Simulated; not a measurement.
Neutral lutetium, 71 electrons, occupied as [Xe] 4f14 5d1 6s1 5f1 (not the ground configuration).

All-electron calculation, scalar-relativistic Kohn-Sham, PBE, spin-unpolarised, spherical densities, finite nucleus; Fermi nuclear charge, rms radius 5.37 fm. Program: a radial shooting solver on a logarithmic mesh with Libxc functionals.

Energy parts (hartree):
part                       energy
total                 -14561.2340
kinetic                15906.0749
electron-nucleus      -35866.2792
Hartree                 5698.9613
exchange-correlation    -299.9911

Orbitals (lengths in bohr, moments of r in powers of bohr; <r^-3> diverges for s and p1/2):
orbital	occ.	eigenvalue (hartree)	<r^-3>
1s	2	-2323.678	-
2s	2	-395.7178	-
2p	6	-348.2137	16860
3s	2	-89.81987	-
3p	6	-75.55842	3698
3d	10	-58.42024	483.5
4s	2	-18.02535	-
4p	6	-13.34473	842.9
4d	10	-7.23456	93.09
5s	2	-2.42482	-
5p	6	-1.34545	105.9
4f	14	-0.53529	13.89
6s	1	-0.31027	-
5d	1	-0.22429	3.773
5f	1	-0.01578	0.0007834

The highest occupied level is 5f at -0.429 eV. Summed over all electrons, <r^2> = 366.7 bohr^2, which gives a Langevin (diamagnetic) susceptibility term of -290 x 10^-6 cm^3/mol.

The run behind this took 0.26 s of wall time on one thread (processor not recorded).
